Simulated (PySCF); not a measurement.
Bonds: Si1-C2 1.831 Å, Si1-F6 1.604 Å, Si1-F7 1.604 Å, Si1-F8 1.604 Å. C2 carries H3, H4, H5.

A single conformation, one averaged value for each set of equivalent atoms, in vacuum, no relativistic terms. Coordinates at the PBE0-D3(BJ)/def2-SVP level; shieldings: GIAO B3LYP/pcSseg-1; PySCF 2.14.

δ = σ(ref) − σ, references computed at the same level: TMS for 13C and 1H and 29Si; CFCl3 for 19F.

| atoms | nucleus | count | δ (ppm) |
| --- | --- | --- | --- |
| C2 | 13C | 1 | -9.0 |
| Si1 | 29Si | 1 | ? |
| F6/F7/F8 | 19F | 3 | ? |
| H3/H4/H5 | 1H | 3 | 0.36 |

Complete the table.

Answers


- Si1: -49.5 ppm, silicon bonded to C, 3 F
- F6/F7/F8: -139.5 ppm, fluorine bonded to Si

Shifts are as computed. Against solution values, carbons near 30 ppm lie about +2 ppm off and those near 130 ppm about +6 ppm. Of 1211 compounds with measured shifts, 218 miss one by over three times the rms of a fit or turn the order of signals round; such compounds aren't used in these exercises. Unscaled 19F shifts against computed CFCl3 carry errors that often reach 10 to 50 ppm.

Cost: the B3LYP/pcSseg-1 NMR shielding run behind this (8 atoms in its input) needed 5.7 s of wall time on one thread (processor not recorded).
